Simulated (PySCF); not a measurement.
Compound: C₈H₁₂.
SMILES: `C=CC(=C)C1CCC1`

Torsions of this conformer, `[CH2:1]=[CH:2][C:3](=[CH2:4])[CH:5]1[CH2:6][CH2:7][CH2:8]1`: C1–C2–C3–C4 -177°, C2–C3–C5–C6 69°.

The closed-shell ground state was solved at several levels (PySCF, density fitting, gas phase, non-relativistic). The structure is a single PBE0-D3(BJ)/def2-SVP conformer in the gas phase; no vibrational or solvent corrections.

| level | basis functions | HOMO (eV) | LUMO (eV) | gap (eV) | dipole (D) |
| --- | --- | --- | --- | --- | --- |
| PBE0/pcSseg-1 | 196 | -6.67 | -0.75 | 5.92 | 0.31 |
| wB97X-D/def2-SVPD | 256 | -8.44 | 0.94 | 9.38 | 0.35 |

Task: Estimate the row for wB97X-D/pcSseg-1, a basis of 196 functions; the other rows only guide the guess.

Result: HOMO -8.44 eV, LUMO 1.00 eV, gap 9.44 eV, dipole 0.32 D.

Task: Over all these levels, which gives the widest orbital gap and which the narrowest?

Result: wB97X-D/pcSseg-1 (range-separated hybrid) has the widest, 9.44 eV, and PBE0/pcSseg-1 (global hybrid, 25 % exact exchange) the narrowest, 5.92 eV. The two share the basis. From the narrowest to the widest the HOMO moves by -1.77 eV and the LUMO by +1.75 eV.

Task: How far do the dipole and the HOMO energy spread over the levels?

Result: The dipole runs from 0.31 to 0.35 D (mean 0.33 D) and the HOMO from -8.44 to -6.67 eV.

Wall time of the runs with 20 atoms in the input: PBE0/pcSseg-1 NMR shielding, 30 s; wB97X-D/pcSseg-1 NMR shielding, 37 s; TDDFT wB97X-D/def2-SVPD, 2.2 min. They ran on one thread (processor not recorded). Each time covers all that its run computed.
